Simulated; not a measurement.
Reactions of F₂HOSTa, SMILES `[OH][Ta]([F])([F])=[S]`.

Gas-phase electronic energies from the program, PBE0-D4/def2-TZVP geometries. CCSD(T)/CBS adds triple-zeta CCSD(T) − MP2 to the extrapolated MP2 energy (def2 sets, frozen cores). This one scheme is used for every species. def2 core potentials past Kr. For Ge, In, Ta outer-core shells are correlated without core-valence functions, which leaves a few kJ/mol of doubt a bond. Scalar relativity is left out up to krypton. One conformer a species, not always the lowest.

(1) Order these by ΔE at CCSD(T)/CBS, lowest first. (Best estimate.)
A. `[OH][Ta]([F])([F])=[S]` + `C#[C][GeH2][F]` → `[F][Ta]([F])([F])=[S]` + `C#[C][GeH2][OH]`
B. `[OH][Ta]([F])([F])=[S]` + CH₄ → `[CH3][Ta]([OH])([F])=[S]` + H–F
C. `[OH][Ta]([F])([F])=[S]` + NH₃ → `[NH2][Ta]([OH])([F])=[S]` + H–F
D. `[OH][Ta]([F])([F])=[S]` + `[OH][In]([F])[SH]` → `[OH][Ta]([OH])([F])=[S]` + `[F][In]([F])[SH]`
E. `[OH][Ta]([F])([F])=[S]` + H–F → `[F][Ta]([F])([F])=[S]` + H₂O
F. `[OH][Ta]([F])([F])=[S]` + CH₄ → `[CH3][Ta]([F])([F])=[S]` + H₂O
G. `[OH][Ta]([F])([F])=[S]` + NH₃ → `[NH2][Ta]([F])([F])=[S]` + H₂O

Largest T1 diagnostic: 0.020, for `[F][Ta]([F])([F])=[S]`.

## Answers

(1) E (-3.8 kcal/mol), D (+0.4 kcal/mol), A (+4.1 kcal/mol), G (+9.6 kcal/mol), C (+15.7 kcal/mol), F (+35.6 kcal/mol), B (+40.4 kcal/mol).

Wall times of runs on species here (2 to 9 atoms): PBE0-D4/def2-TZVP relaxation (15 runs), 0.76 to 43 s each; PBE0-D4/def2-TZVP vibrational analysis (14 runs), 0.8 s to 16 min each. They ran on 2 to 4 threads of various AMD EPYC and Arm Neoverse processors (where recorded). Some hosts were shared with other jobs. The program was a development build.
